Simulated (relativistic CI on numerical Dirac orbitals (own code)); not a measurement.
# Energy levels of Sg⁶⁺

Computed by Dirac-Coulomb-Breit CI, orbitals from a KLI potential per configuration, QED by a radiative potential, unscaled Slater integrals (own radial code, finite nucleus).

Configuration list (outside the closed core [Xe] 4f14 5d10): 5f¹⁴6s²6p⁶, 5f¹⁴6s²6p⁵6d, 5f¹³6s²6p⁶6d, 5f¹³6s²6p⁶7s, 5f¹⁴6s²6p⁵6f, 5f¹³6s²6p⁶5g, 5f¹⁴6s²6p⁵7s, 5f¹³6s²6p⁶7p, 5f¹⁴6s²6p⁵6g, 5f¹⁴6s6p⁶6d, 5f¹⁴6s²6p⁵7p, 5f¹³6s²6p⁶7d, 5f¹³6s²6p⁶6f, 5f¹³6s²6p⁶8s, 5f¹³6s²6p⁶8p, 5f¹⁴6s²6p⁵7d, 5f¹⁴6s6p⁶6f, 5f¹⁴6s²6p⁵8s, 5f¹³6s²6p⁶7f, 5f¹³6s²6p⁶9s, 5f¹⁴6s²6p⁵8p, 5f¹⁴6p⁶6d², 5f¹⁴6p⁵6d³, 5f¹³6p⁶6d³, 5f¹³6p⁶6d²7s, 5f¹⁴6p⁵6d²6f, 5f¹³6p⁶5g6d², 5f¹⁴6p⁵6d²7s. Double excitations out of closed p, d and f shells are left out; levels of such configurations are missing from the list, as are those of other unlisted configurations, and high levels can miss mixing partners. These lack a partner that the ground configuration has and come out too high: 5f¹³6s²6p⁶7p, 5f¹⁴6s²6p⁵6g, 5f¹⁴6s²6p⁵7p, 5f¹³6s²6p⁶7d, 5f¹³6s²6p⁶6f.

```
No.  Configuration  Term  J  E (cm⁻¹)    %   Next component (%)        jj configuration (%)
  1     5f¹⁴6s²6p⁶    ¹S  0         0  100                                     closed (100)
  2   5f¹³6s²6p⁶6d   ³P°  2    246762   78               17 ³D°          5f7/2^7 6d3/2 (90)
  3   5f¹³6s²6p⁶6d   ³H°  5    254808   53               41 ¹H°          5f7/2^7 6d3/2 (99)
  4   5f¹³6s²6p⁶6d   ³D°  3    258799   44               41 ³F°          5f7/2^7 6d3/2 (95)
  5   5f¹³6s²6p⁶6d   ³G°  4    261794   38               36 ³F°          5f7/2^7 6d3/2 (95)
  6   5f¹³6s²6p⁶6d   ³P°  1    267236   57  20 5f¹⁴6s²6p⁵6d ³P°          5f7/2^7 6d5/2 (52)
  7   5f¹⁴6s²6p⁵6d   ³P°  0    269649   88  12 5f¹³6s²6p⁶6d ³P°          6p3/2^3 6d3/2 (88)
  8   5f¹³6s²6p⁶6d   ³H°  6    270710  100                              5f7/2^7 6d5/2 (100)
  9   5f¹³6s²6p⁶6d   ¹D°  2    272300   46               23 ³D°          5f7/2^7 6d5/2 (89)
 10   5f¹³6s²6p⁶6d   ³F°  4    276474   47               21 ¹G°          5f7/2^7 6d5/2 (80)
 11   5f¹³6s²6p⁶6d   ³D°  3    279080   47               32 ¹F°          5f7/2^7 6d5/2 (94)
 12   5f¹³6s²6p⁶6d   ³G°  5    281045   83               16 ¹H°          5f7/2^7 6d5/2 (98)
 13   5f¹⁴6s²6p⁵6d   ³P°  1    283649   47               21 ³D°          6p3/2^3 6d3/2 (68)
 14   5f¹³6s²6p⁶6d   ³H°  4    283806   70               27 ¹G°  5f5/2^5 5f7/2^8 6d3/2 (88)
 15   5f¹³6s²6p⁶6d   ³F°  2    286487   43               42 ¹D°  5f5/2^5 5f7/2^8 6d3/2 (91)
 16   5f¹³6s²6p⁶6d   ¹P°  1    289398   52               21 ³D°  5f5/2^5 5f7/2^8 6d3/2 (73)
 17   5f¹⁴6s²6p⁵6d   ³F°  3    290157   50               28 ¹F°          6p3/2^3 6d3/2 (85)
 18   5f¹⁴6s²6p⁵6d   ³D°  2    293894   51               23 ³P°          6p3/2^3 6d3/2 (80)
 19   5f¹³6s²6p⁶6d   ³G°  3    293999   65               27 ¹F°  5f5/2^5 5f7/2^8 6d3/2 (95)
 20   5f¹³6s²6p⁶6d   ³P°  0    294864   88  12 5f¹⁴6s²6p⁵6d ³P°  5f5/2^5 5f7/2^8 6d5/2 (88)
 21   5f¹³6s²6p⁶6d   ³D°  1    300705   63               29 ³P°  5f5/2^5 5f7/2^8 6d5/2 (93)
 22   5f¹⁴6s²6p⁵6d   ³F°  4    301057   81   6 5f¹³6s²6p⁶6d ¹G°          6p3/2^3 6d5/2 (81)
 23   5f¹³6s²6p⁶6d   ³H°  5    302361   46               43 ¹H°  5f5/2^5 5f7/2^8 6d5/2 (99)
 24   5f¹³6s²6p⁶6d   ³D°  2    303645   37               22 ³F°  5f5/2^5 5f7/2^8 6d5/2 (70)
 25   5f¹⁴6s²6p⁵6d   ¹D°  2    307068   41               18 ³P°          6p3/2^3 6d5/2 (57)
 26   5f¹³6s²6p⁶6d   ³F°  3    309411   46               23 ³G°  5f5/2^5 5f7/2^8 6d5/2 (94)
 27   5f¹³6s²6p⁶6d   ³G°  4    310861   50               30 ¹G°  5f5/2^5 5f7/2^8 6d5/2 (93)
 28   5f¹⁴6s²6p⁵6d   ³D°  3    316305   60               26 ¹F°          6p3/2^3 6d5/2 (86)
 29   5f¹³6s²6p⁶7s   ³F°  4    318654   96   4 5f¹⁴6s²6p⁵6d ³F°             5f7/2^7 7s (96)
 30   5f¹³6s²6p⁶7s   ¹F°  3    319789   44               41 ³F°             5f7/2^7 7s (86)
```

Energies count from the lowest computed level; ° marks odd parity. Filled j subshells are mostly left out of the jj labels.

The mean weight of the leading LS term, summed over parents, in these 30 levels is 60 %, and that of the leading jj configuration (from the same eigenvectors) 87 %, so jj coupling describes them better and the LS labels are nominal.

At this charge configurations can still be misplaced by up to about 7 % of their energy. Levels and lines within the n = 5 or 6 shells can be off by up to 10 % or somewhat more, and those that change n by about 2 %, since core polarisation is missing. Levels that differ in their count of f electrons can be misplaced by several ten thousand cm⁻¹, since the correlation energy of f electrons is missing or only estimated; rates across such gaps can be off by orders of magnitude.

LS names give the leading component of a level, which can be under half, so a name can repeat, a term be missing and a line seem to break the LS rules.

Time and hardware: the run behind this took 5.7 s of wall time on one thread of Arm Neoverse V1. The host was shared with other jobs, which can slow a run.
